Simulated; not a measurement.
Results of a calculation; reference values are marked as such.
Species: the neptunium ion Np63+. Configuration: [Ar] 3d10 4s2 (the NIST ground configuration).

Code: a radial shooting solver on a logarithmic mesh with Libxc functionals. Model: non-relativistic Kohn-Sham, LB94 model potential, spin-polarised, spherical densities, point nucleus; relativity is left out, which matters for an element this heavy.

Energy parts (Ry):
part                   energy
kinetic            45901.4253
electron-nucleus  -98407.1582
Hartree             7219.0793
(The LB94 potential has no energy functional, so no total or exchange-correlation energy is given.)

Orbitals (lengths in bohr, moments of r in powers of bohr; r(90%) holds 90 % of the orbital's charge):
\begin{tabular}{lrrrr}
orbital & occ. & eigenvalue (Ry) & <1/r> & r(90%) \\ \hline
1s & 2 & -7855.422 & 92.49 & 0.0289 \\
2s & 2 & -1597.884 & 22.00 & 0.104 \\
2p & 6 & -1557.565 & 22.05 & 0.0920 \\
3s & 2 & -598.6162 & 8.870 & 0.239 \\
3p & 6 & -579.4892 & 8.837 & 0.231 \\
3d & 10 & -544.6074 & 8.770 & 0.206 \\
4s & 2 & -309.6981 & 4.660 & 0.440 \\
\end{tabular}

The highest occupied level is 4s at -4213.7 eV. The density falls to 0.001 e/bohr^3 at r = 0.74 bohr.

The calculation behind this took 0.23 s on one thread (processor not recorded).
